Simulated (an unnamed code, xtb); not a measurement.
One start relaxed at several levels (xtb for GFN2-xTB, else the unnamed code in def2-TZVP; correlated levels with the program's default frozen cores; the unnamed code runs restricted): CH3F, start shape: square pyramidal with the centre at the apex.

```xyz
5

C      0.0716     0.2517     0.2686
H     -0.1136     0.6564    -0.6690
H     -0.9572     0.1264     0.2126
H     -0.0143    -0.7277     0.6014
F      1.0135    -0.3069    -0.4136
```
Charge 0, spin multiplicity 1.

Bonds are judged by distance (1.2 times the sum of covalent radii, 1.32 for bridging hydrogen, 1.5 where pieces are held stiffly; atoms across a flat four-ring of two O, N, S or halogen bridges, and doubly bridged s-block atoms, are not joined).

```tsv
level	first stationary point	lowering from it (kcal/mol)	final structure	point group	C–F bonds (Å)	C–H bonds (Å)	lowest mode (cm⁻¹)	rough cost (core-s, shared machine)
GFN2-xTB	minimum	0.0	same bonds, tetrahedral	C3v	1.364	1.091	1060	-
HF	minimum	0.0	same bonds, tetrahedral	C3v	1.361	1.082	1168	8
MP2	minimum	0.0	same bonds, tetrahedral	C3v	1.385	1.089	1088	30
CCSD(T)	minimum	0.0	same bonds, tetrahedral	C3v	1.385	1.092	1082	300
```
